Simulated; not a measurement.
Program: an electronic-structure code. Geometries: PBE0-D4/def2-TZVP. ΔE: electronic, gas phase. CCSD(T)/CBS is the MP2 limit (def2-TZVPP, def2-QZVPP) plus CCSD(T) − MP2 in def2-TZVPP, frozen cores. DFT in def2-TZVPP. B3LYP here is the variant with VWN-RPA as its local correlation; programs differ in this. For Ge outer-core shells are correlated without core-valence functions, which leaves a few kJ/mol of doubt a bond. Scalar relativity is left out up to krypton. One conformer a species, not always the lowest.

Reaction (redistribution): `[CH3][GeH]([OH])[BH]O` + `[CH3][GeH]([OH])[Cl]` → `[BH2][GeH]([CH3])[OH]` + `[CH3][Ge]([OH])([OH])[Cl]`

(1) Is it downhill or uphill in electronic energy at CCSD(T)/CBS, and by how much? (Estimate.)

(2) What do these levels give: PBE-D4, PBE0-D4, B3LYP-D4, PBE, PBE0, B3LYP, MP2/def2-TZVPP, SCS-MP2/def2-TZVPP, CCSD/def2-TZVPP, MP2/def2-QZVPP, SCS-MP2/def2-QZVPP, HF/CBS(def2)? (Estimate.)

Largest T1 diagnostic among the species: 0.013.

Results:

(1) Computed: Uphill: ΔE = +20.6 kcal/mol.

(2) The calculation gave: PBE-D4 23.7, PBE0-D4 22.6, B3LYP-D4 22.0, PBE 24.0, PBE0 22.8, B3LYP 22.5, MP2/def2-TZVPP 20.3, SCS-MP2/def2-TZVPP 19.8, CCSD/def2-TZVPP 20.2, MP2/def2-QZVPP 20.3, SCS-MP2/def2-QZVPP 19.8, HF/CBS(def2) 18.1 kcal/mol.

In def2-TZVPP, CCSD(T) changes the Hartree–Fock value by +2.5 kcal/mol (the triples alone add +0.4 kcal/mol) and MP2 changes it by +2.3 kcal/mol. From PBE to PBE0 (25 % exact exchange), in def2-TZVPP and without D4, ΔE moves by −1.2 kcal/mol.

Wall times of runs on species here (9 to 12 atoms): PBE-D4/def2-TZVPP single point (4 runs), 1.9 to 2.9 s each; B3LYP-D4/def2-TZVPP single point (4 runs), 3.5 to 6.5 s each; PBE0-D4/def2-TZVP relaxation (4 runs), 21 to 63 s each; CCSD(T)/def2-TZVPP single point (4 runs), 2 to 5.4 min each. They ran on 4 threads of Arm Neoverse V2 (where recorded). Some hosts were shared, so the times are rough. The program was a development build.
